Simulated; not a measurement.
Reactions of C2H6ClGeN, SMILES `C[N](C)[Ge][Cl]`.

Calculated with an electronic-structure code (gas phase, PBE0-D4/def2-TZVP geometries, no zero-point term in ΔE). CCSD(T)/CBS adds triple-zeta CCSD(T) − MP2 to the extrapolated MP2 energy (def2 sets, frozen cores). This one scheme is used for every species, atoms too. No spin–orbit coupling; open shells (•) take unrestricted orbitals. Spin–orbit coupling would lower the free atoms: a little for C, Cl; clearly for Ge. Elements past krypton have def2 core potentials. Bonds to Ga, Ge, Sn are less sure, by a few kJ/mol each and by 10 to 20 or more in all where they break to atoms, as the def2 sets lack core-valence functions. Scalar relativity is left out up to krypton. Each species was taken in one conformer, which may not be the lowest.

| reaction | MP2/CBS(def2) (kJ/mol) | CCSD(T)/CBS(def2) (kJ/mol) |
| --- | --- | --- |
| `C[N](C)[Ge][Cl]` + H–F → `[F][Ge][Cl]` + dimethylamine | -10 | -19 |
| `C[N](C)[Ge][Cl]` + H₂O → `[OH][Ge][Cl]` + dimethylamine | 5 | -1 |
| `C[N](C)[Ge][Cl]` + H₂S → `[SH][Ge][Cl]` + dimethylamine | -1 | -4 |
| `C[N](C)[Ge][Cl]` + H₂ → `C[N](C)[GeH]` + HCl | 128 | 116 |
| `C[N](C)[Ge][Cl]` + dimethylamine → `C[N](C)[Ge][N](C)C` + HCl | 84 | 85 |
| `C[N](C)[Ge][Cl]` + `[OH][Ga]([F])[Cl]` → `[Cl][Ge][Cl]` + `C[N](C)[Ga]([OH])[F]` | 37 | 34 |
| `C[N](C)[Ge][Cl]` + `[SiH3][O][Sn][Cl]` → `[SiH3][O][Ge][Cl]` + `C[N](C)[Sn][Cl]` | 18 | 17 |
| `C[N](C)[Ge][Cl]` + silanol → `[SiH3][O][Ge][Cl]` + dimethylamine | -11 | -16 |
| `C[N](C)[Ge][Cl]` → 2 C• + Cl• + Ge• + 6 H• + N• | 4028 | 3973 |
| `C[N](C)[Ge][Cl]` + CH₃SH → `C[S][Ge][Cl]` + dimethylamine | -9 | -11 |

Largest T1 diagnostic: 0.017, for `C[N](C)[Sn][Cl]`.

Wall times of runs on species here (2 to 19 atoms): PBE0-D4/def2-TZVP relaxation (21 runs), 0.15 to 99 s each on 2 to 4 threads, plus one NVIDIA H100 GPU for 2 of the runs; PBE0-D4/def2-TZVP vibrational analysis (19 runs), 0.15 s to 8.3 min each on 2 to 4 threads. They ran on various AMD EPYC, Arm Neoverse and Intel Xeon processors (where recorded). Some hosts and some GPUs were shared, so the times are rough. The program was a development build.
